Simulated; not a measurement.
An input meant for C₂H₃CuFN⁺, that is Cu(NCMe)F with one electron fewer (charge 1, doublet).

```yaml
crystal:
  periodic: [true, true, true]
  atoms:
    - {symbol: Cu, position_ang: [-0.007745, 0.011131, -2.726837]}
    - {symbol: N, position_ang: [-0.004611, 0.003500, -0.939577]}
    - {symbol: C, position_ang: [-0.000277, -0.001364, 0.235092]}
    - {symbol: C, position_ang: [0.004621, -0.006901, 1.685176]}
    - {symbol: H, position_ang: [0.268476, 0.997029, 2.076408]}
    - {symbol: H, position_ang: [0.745370, -0.738405, 2.068248]}
    - {symbol: H, position_ang: [-0.996021, -0.283728, 2.075864]}
    - {symbol: F, position_ang: [-0.009821, 0.018739, -4.474374]}
basis:
  gaussian: {orbitals: def2-SVP}
total_charge: 1
magnetization: {spin_polarized: true, initial_magnetization: 1}
hamiltonian: {xc: {name: wB97M-V}}
scf: {lower_state_search: off}
output: {forces: true}
```

```sh
$ dft run in.yaml --threads 4 --pin off --events-out ev --progress --plain --max-ram 3916MiB
```

Shortened log:

```
Error: YAML parse error: error: line 2 column 3: crystal: missing field `lattice` (a structure is typed as `lattice` and `atoms`, a molecule's as `atoms` in Å alone, or read from a run's directory, `checkpoint`)
 --> <input>:2:3
1 | crystal:
2 |   periodic: [true, true, true]
3 |   atoms:
4 |     - {symbol: Cu, position_ang: [-0.007745, 0.011131, -2.726837]}
```

Task: What is wrong with this run?

Result: The species is marked periodic without a cell. The program refused the input.

The calculation behind this (8 atoms in its input) lasted 0.05 s of wall time on 4 threads of Arm Neoverse V2. The host was shared with other jobs. The program was a development build.
